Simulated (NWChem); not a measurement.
System: InH3O2F2; SMILES of its parts O.[F][In]([F])[OH]

NWChem input:

```
start job
memory heap 200 mb stack 900 mb global 1100 mb
geometry units angstroms noautoz
  In    -0.065182     0.181472     0.159320
  F      1.361967    -1.074682     0.741571
  F      0.555779     1.703408    -0.892217
  O     -1.819911     0.092288     1.085227
  H     -2.286318     0.935498     1.044127
  O     -0.234054    -1.670955    -1.179732
  H     -1.011256    -2.218772    -1.005706
  H      0.504729    -2.061603    -0.665994
end
basis spherical
  In library def2-svp
  F library def2-svp
  O library def2-svp
  H library def2-svp
end
ecp
  In library def2-ecp
end
dft
  xc xpbe96 cpbe96
  grid coarse
  iterations 150
  mulliken
end
task dft gradient
```

Excerpt of the output:

```
             Northwest Computational Chemistry Package (NWChem) 7.3.0
             --------------------------------------------------------

 C1  symmetry detected

                             Geometry "geometry" -> ""
                             -------------------------

 Output coordinates in angstroms (scale by  1.889725989 to convert to a.u.)

  No.       Tag          Charge          X              Y              Z
 ---- ---------------- ---------- -------------- -------------- --------------
    1 In                  49.0000    -0.00585971     0.19586072     0.10452254
    2 F                    9.0000     0.67302919    -1.35210417     1.15171303
    3 F                    9.0000     1.35172243     1.49736957    -0.41572478
    4 O                    8.0000    -1.95910278     0.55428891     0.13102073
    5 H                    1.0000    -2.15189831     1.48368152    -0.04011387
    6 O                    8.0000     0.04478472    -1.59380889    -1.32641479
    7 H                    1.0000    -0.82667645    -1.93407389    -1.56973888
    8 H                    1.0000     0.35748043    -2.13801174    -0.57249333

 Effective nuclear repulsion energy (a.u.)     559.1963888949

 Summary of "ao basis" -> "ao basis" (spherical)
 ------------------------------------------------------------------------------
       Tag                 Description            Shells   Functions and Types
 ---------------- ------------------------------  ------  ---------------------
 In                         def2-svp                10       26   4s4p2d
 F                          def2-svp                 6       14   3s2p1d
 O                          def2-svp                 6       14   3s2p1d
 H                          def2-svp                 3        5   2s1p

            General Information
            -------------------
          SCF calculation type: DFT
          Wavefunction type:  closed shell.
          No. of atoms     :     8
          No. of electrons :    58
           Alpha electrons :    29
            Beta electrons :    29
          Charge           :     0
          Spin multiplicity:     1
          Use of symmetry is: off; symmetry adaption is: off
          Maximum number of iterations: 150
          AO basis - number of functions:    97
                     number of shells:    43
          Convergence on energy requested:  1.00D-06
          Convergence on density requested:  1.00D-05
          Convergence on gradient requested:  5.00D-04

              XC Information
              --------------
          PerdewBurkeErnzerhof Exchange Functional  1.000
            Perdew 1991 LDA Correlation Functional  1.000 local
           PerdewBurkeErnz. Correlation Functional  1.000 non-local

             Grid Information
             ----------------
          Grid used for XC integration:  coarse
          Radial quadrature: Mura-Knowles
          Angular quadrature: Lebedev.
          Tag              B.-S. Rad. Rad. Pts. Rad. Cut. Ang. Pts.
          ---              ---------- --------- --------- ---------
          In                  1.55      104           9.0       302
          F                   0.50       35          11.0       302
          O                   0.60       35          10.0       302
          H                   0.35       35          11.0       302
          Grid pruning is: on
          Number of quadrature shells:   349
          Spatial weights used:  Erf1

      Superposition of Atomic Density Guess
      -------------------------------------

 Sum of atomic energies:        -567.51546939

      Non-variational initial energy
      ------------------------------

 Total energy =    -538.966284
 1-e energy   =   -1408.862356
 2-e energy   =     574.682922
 HOMO         =      -0.470585
 LUMO         =      -0.119227

     ---------------------------------------------
      Total Density - Mulliken Population Analysis
     ---------------------------------------------

    Atom       Charge   Shell Charges
 -----------   ------   -------------------------------------------------------
    1 In  21    19.10   2.59 -0.60  0.44  0.11  3.24  2.75  0.36  0.10  9.74  0.38
    2 F    9     9.75   1.99  1.15  0.81  3.56  2.23  0.00
    3 F    9     9.75   1.99  1.15  0.81  3.56  2.23  0.00
    4 O    8     8.92   1.99  1.11  0.69  3.07  2.05  0.00
    5 H    1     0.66   0.53  0.07  0.06
    6 O    8     8.51   1.99  1.08  0.60  2.98  1.85  0.00
    7 H    1     0.65   0.52  0.07  0.06
    8 H    1     0.66   0.51  0.08  0.06

   convergence    iter        energy       DeltaE   RMS-Dens  Diis-err
 ---------------- ----- ----------------- --------- --------- ---------
 d= 0,ls=0.0,diis     1   -541.3152559435 -8.37D+02  3.35D-02  1.69D+00
 d= 0,ls=0.0,diis     2   -540.4363858824  8.79D-01  2.18D-02  1.12D+01
 d= 0,ls=0.0,diis     3   -541.5176546447 -1.08D+00  3.05D-03  9.41D-02
 d= 0,ls=0.0,diis     4   -541.5168917827  7.63D-04  2.01D-03  9.84D-02
 d= 0,ls=0.0,diis     5   -541.5253119303 -8.42D-03  8.18D-04  8.89D-03
  Resetting Diis
 d= 0,ls=0.0,diis     6   -541.5260798765 -7.68D-04  2.37D-04  1.92D-03
 d= 0,ls=0.0,diis     7   -541.5262688457 -1.89D-04  5.82D-05  6.21D-06
 d= 0,ls=0.0,diis     8   -541.5262678221  1.02D-06  3.49D-05  1.67D-05
 d= 0,ls=0.0,diis     9   -541.5262693699 -1.55D-06  1.08D-05  2.77D-06
 d= 0,ls=0.0,diis    10   -541.5262696332 -2.63D-07  2.09D-06  9.83D-08

         Total DFT energy =     -541.526269633197
      One electron energy =    -1412.552462199028
           Coulomb energy =      631.508808131208
    Exchange-Corr. energy =      -55.695765586414
 Nuclear repulsion energy =      295.213150021037

 Numeric. integr. density =       57.999970042814

                       DFT Final Molecular Orbital Analysis
                       ------------------------------------

 Vector   27  Occ=2.000000D+00  E=-2.879100D-01
              MO Center=  9.2D-01,  1.6D-01,  3.1D-01, r^2= 3.4D+00
   Bfn.  Coefficient  Atom+Function         Bfn.  Coefficient  Atom+Function
  ----- ------------  ---------------      ----- ------------  ---------------
    30      0.367747  2 F  px                45      0.334336  3 F  py
    46     -0.272525  3 F  pz                33     -0.270182  2 F  px
    48     -0.228035  3 F  py                31      0.218412  2 F  py
    44     -0.191884  3 F  px                49      0.190810  3 F  pz
    34     -0.149169  2 F  py                47      0.147339  3 F  px

 Vector   28  Occ=2.000000D+00  E=-2.753838D-01
              MO Center= -5.2D-01,  6.9D-01,  1.5D-02, r^2= 4.0D+00
   Bfn.  Coefficient  Atom+Function         Bfn.  Coefficient  Atom+Function
  ----- ------------  ---------------      ----- ------------  ---------------
    58     -0.410613  4 O  px                44      0.383462  3 F  px
    61     -0.277955  4 O  px                47     -0.260161  3 F  px
    30      0.184448  2 F  px                59     -0.169418  4 O  py
    11      0.144499  1 In px                21      0.135360  1 In d  2
     3     -0.133331  1 In s                 17     -0.124785  1 In d -2

 Vector   29  Occ=2.000000D+00  E=-2.518939D-01
              MO Center= -1.8D+00,  5.4D-01,  1.2D-01, r^2= 1.2D+00
   Bfn.  Coefficient  Atom+Function         Bfn.  Coefficient  Atom+Function
  ----- ------------  ---------------      ----- ------------  ---------------
    60      0.598469  4 O  pz                63      0.450651  4 O  pz
    20     -0.119701  1 In d  1              59      0.102098  4 O  py
    46      0.090343  3 F  pz                62      0.078878  4 O  py
    16      0.074122  1 In pz                49     -0.067757  3 F  pz
    31      0.066698  2 F  py                13      0.065149  1 In pz

 Vector   30  Occ=0.000000D+00  E=-9.989731D-02
              MO Center= -1.5D-01,  3.3D-01,  1.6D-01, r^2= 3.9D+00
   Bfn.  Coefficient  Atom+Function         Bfn.  Coefficient  Atom+Function
  ----- ------------  ---------------      ----- ------------  ---------------
     4      0.632806  1 In s                  3      0.550692  1 In s
     1     -0.359793  1 In s                 57     -0.297497  4 O  s
    58     -0.266152  4 O  px                76     -0.244775  6 O  s
    61     -0.236956  4 O  px                43     -0.185533  3 F  s
    44     -0.174570  3 F  px                31      0.172865  2 F  py

 Vector   31  Occ=0.000000D+00  E=-2.145031D-02
              MO Center= -3.8D-01, -6.7D-01, -5.1D-01, r^2= 6.1D+00
   Bfn.  Coefficient  Atom+Function         Bfn.  Coefficient  Atom+Function
  ----- ------------  ---------------      ----- ------------  ---------------
    76      0.611859  6 O  s                 89     -0.601552  7 H  s
    16      0.421225  1 In pz                13      0.317629  1 In pz
    15      0.311136  1 In py                75      0.208507  6 O  s
    80     -0.167880  6 O  px                60     -0.143998  4 O  pz
    77     -0.141156  6 O  px                88     -0.138755  7 H  s

[...]

                         DFT ENERGY GRADIENTS

    atom               coordinates                        gradient
                 x          y          z           x          y          z
   1 In     -0.011073   0.370123   0.197519    0.001328  -0.003340  -0.000010
   2 F       1.271841  -2.555106   2.176422   -0.003606   0.008141  -0.005557
   3 F       2.554385   2.829618  -0.785606   -0.007450  -0.006701   0.002814
   4 O      -3.702167   1.047454   0.247593    0.008851   0.010709  -0.002532
   5 H      -4.066498   2.803752  -0.075804    0.001017  -0.011547   0.002159
   6 O       0.084631  -3.011862  -2.506560   -0.007127  -0.006086   0.010521
   7 H      -1.562192  -3.654870  -2.966376    0.009849   0.003619   0.001987
   8 H       0.675540  -4.040256  -1.081856   -0.002860   0.005205  -0.009383
```

Level: PBE/def2-SVP with def2 effective core potentials on In. The geometry was optimised at PBE0/def2-SVP. def2 effective core potentials on In; no spin-orbit coupling.
